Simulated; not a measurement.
Compare A (`OC[SiH2]CCl`) with its isomer B (`OCC[SiH2]Cl`).

Computed with an electronic-structure code on PBE0-D4/def2-TZVP structures; ΔE is electronic, products minus reactants. CCSD(T)/CBS adds triple-zeta CCSD(T) − MP2 to the extrapolated MP2 energy (def2 sets, frozen cores). Functionals use def2-TZVPP. B3LYP here is the variant with VWN-RPA as its local correlation; programs differ in this. Each species was taken in one conformer, which may not be the lowest.

A:

```xyz
12

O     1.630   -0.315   -1.398
C     1.372    0.497   -0.266
Si    0.075   -0.202    0.917
C    -1.648   -0.077    0.152
Cl   -1.670   -0.844   -1.470
H     0.791   -0.520   -1.822
H     1.095    1.523   -0.555
H     2.318    0.586    0.278
H     0.045    0.599    2.175
H     0.354   -1.627    1.226
H    -1.954    0.961    0.013
H    -2.407   -0.581    0.751
```

B:

```xyz
12

O    -1.785    1.346    0.931
C    -0.506    0.769    0.780
C    -0.382   -0.082   -0.473
Si    1.325   -0.769   -0.785
Cl    1.864   -2.021    0.764
H    -2.424    0.638    1.046
H    -0.236    0.177    1.665
H     0.189    1.611    0.733
H    -0.662    0.514   -1.350
H    -1.078   -0.929   -0.429
H     2.340    0.311   -0.848
H     1.355   -1.566   -2.034
```

(1) Which is lower in electronic energy at CCSD(T)/CBS, and by how much? (An estimate is asked.)

(2) Give E(B) − E(A) in kcal/mol with BLYP-D4, PBE0-D4, B3LYP-D4, CCSD/def2-TZVPP, B2PLYP, LDA (SPW92), CCSD(T)/def2-TZVPP. (Estimate.)

(3) Does the order hold for the free energy at 298.15 K (harmonic terms from PBE0-D4)? (An estimate is asked.)

Largest T1 diagnostic: 0.010.

## Answers

(1) The program gave: B, by 37.0 kcal/mol.

(2) The calculation gave: BLYP-D4 -33.4, PBE0-D4 -36.1, B3LYP-D4 -35.3, CCSD/def2-TZVPP -37.5, B2PLYP -36.8, LDA (SPW92) -34.6, CCSD(T)/def2-TZVPP -36.9. None reverses the order clearly.

(3) Computed: Yes: G(B) − G(A) = -36.0 kcal/mol, for one conformer each.

At CCSD(T), def2-SVP lies −0.8 kcal/mol from the extrapolated value and def2-TZVPP +0.1 kcal/mol. From BLYP to BHLYP (50 % exact exchange), in def2-TZVPP and without D4, E(B) − E(A) moves by −3.8 kcal/mol.

Wall times of runs on species here (12 atoms): BLYP-D4/def2-TZVPP single point (2 runs), 1.9 to 3.2 s each; PBE0-D4/def2-TZVPP single point (2 runs), 3.6 to 4 s each; B3LYP-D4/def2-TZVPP single point (2 runs), 6 to 6.5 s each; PBE0-D4/def2-TZVP relaxation (2 runs), 22 to 31 s each; PBE0-D4/def2-TZVP vibrational analysis (2 runs), 2.5 to 3.6 min each; CCSD(T)/def2-TZVPP single point (2 runs), 3.7 to 4.1 min each. They ran on 4 threads of Arm Neoverse V1 (where recorded). Some hosts were shared with other jobs. The program was a development build.
